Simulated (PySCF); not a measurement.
A species of formula C10H13B has this rotational fingerprint, computed with PySCF, PBE0-D3(BJ)/def2-SVP geometry optimisation, gas phase:

```
Rotational constants : A = 1362, B = 995.5, C = 605.8 MHz
Dipole components    : |μa| = 0.20 D, |μb| = 2.12 D, |μc| = 0.32 D
Inertial defect      : -44.47 u·Å²
κ                    : 0.03
```

Task: Which structure is it? (One computed conformer of each.)
A. `[BH:1]1[CH2:2][CH2:3][CH2:4][C@H:5]1[c:6]1[cH:7][cH:8][cH:9][cH:10][cH:11]1` with C4–C5–C6–C7 -114°, C5–B1–C2–C3 11°, B1–C2–C3–C4 -30°, C2–C3–C4–C5 39°, C3–C4–C5–C6 -165°
B. `[CH3:1][B:2]([CH3:3])[C:4]1=[CH:5]/[CH:6]=[CH:7]\[CH:8]=[CH:9]/[CH:10]=[CH:11]\1` with C4–C5–C6–C7 -56°, C6–C7–C8–C9 54°, C8–C9–C10–C11 -55°, B2–C4–C11–C10 -121°
C. `CB(C)C1=C[C@H]2C=C[C@@H]1C=C2`
D. `[CH2:1]=[CH:2][C:3]1=[C:4]([CH2:5][CH3:6])[CH:7]=[CH:8][CH:9]=[CH:10][BH:11]1` with C1–C2–C3–C4 -152°, C3–C4–C5–C6 -92°

Result: D. It is C=CC1=C(CC)C=CC=CB1, an asymmetric top, point group C1. The candidates at the same level (rigid rotor, commonest isotopes):

```
                       SMILES  A (MHz)  B (MHz)  C (MHz)  μa (D)  μb (D)  μc (D)  Δ (u·Å²)  point group                        rotor
          B1CCC[C@H]1c1ccccc1     3054    605.8    578.2    0.68    0.09    0.34   -125.66           C1  near-prolate asymmetric top
CB(C)C1=C[C@H]2C=C[C@@H]1C=C2     2060    851.4    769.0    0.66    0.29    0.00   -181.76           Cs               asymmetric top
      CB(C)C1=C/C=C\C=C/C=C\1     1850    786.8    623.5    0.40    0.25    0.01   -105.03           C1               asymmetric top
          C=CC1=C(CC)C=CC=CB1     1362    995.5    605.8    0.20    2.12    0.32    -44.47           C1               asymmetric top
```

`B1CCC[C@H]1c1ccccc1` has A 124 % too high; `CB(C)C1=C/C=C\C=C/C=C\1` has A 36 % too high; `CB(C)C1=C[C@H]2C=C[C@@H]1C=C2` has A 51 % too high. No structure here is proved a minimum.

Cost: 4 timed runs behind this (PBE0-D3(BJ)/def2-SVP geometry optimisation; inputs of 24 atoms) took 1.7 to 12 min of wall time each, on 1 to 2 threads of various Arm Neoverse and Intel Xeon processors. The hosts were shared, so the times are rough.
